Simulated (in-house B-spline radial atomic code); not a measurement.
Whole-atom quantities along the 102-electron series, configuration [Rn] 5f14 6d2. Computed with a B-spline radial code for spherical atoms: non-relativistic Hartree-Fock, average of the configuration, point nuclei.

For ions that NIST doesn't list, the configuration is carried over from the isoelectronic series.

This level leaves out relativity, spin-orbit splitting included, which matters for heavy ions.

```csv
ion,Z,E/Z² (Eh),Σ<r²> (bohr²),n(0)/Z³ (bohr⁻³),Lamb diamagnetic shielding (ppm),repulsion over attraction
Cn10+,112,-3.2615,33.065,0.72643,15281,0.15135
Fl12+,114,?,?,?,?,?
Mc13+,115,-3.2922,28.606,0.72707,15795.3,0.14908
Lv14+,116,?,?,?,?,?
Ts15+,117,-3.312,26.207,0.72748,16137.7,0.14754
Og16+,118,-3.3217,25.139,0.72768,16308.8,0.14677
```

**Question.** Fill in the row of Fl12+.

**Answer.** E/Z² (Eh): -3.2821; Σ<r²> (bohr²): 29.961; n(0)/Z³ (bohr⁻³): 0.72686; Lamb diamagnetic shielding (ppm): 15624; repulsion over attraction: 0.14984.

**Question.** Fill in the row of Lv14+.

**Answer.** E/Z² (Eh): -3.3021; Σ<r²> (bohr²): 27.359; n(0)/Z³ (bohr⁻³): 0.72727; Lamb diamagnetic shielding (ppm): 15966.6; repulsion over attraction: 0.14831.

**Question.** With what power of Z does the column «Σ<r²> (bohr²)» change over this range?

**Answer.** A fit of the logarithm of its size against log Z from Z = 112 to 118 has slope -5.25. Unscreened non-relativistic hydrogenic orbitals would give -2.

Run times: 6 timed runs behind this took 0.09 to 0.16 s of wall time each (median 0.16 s), on one thread (processor not recorded).
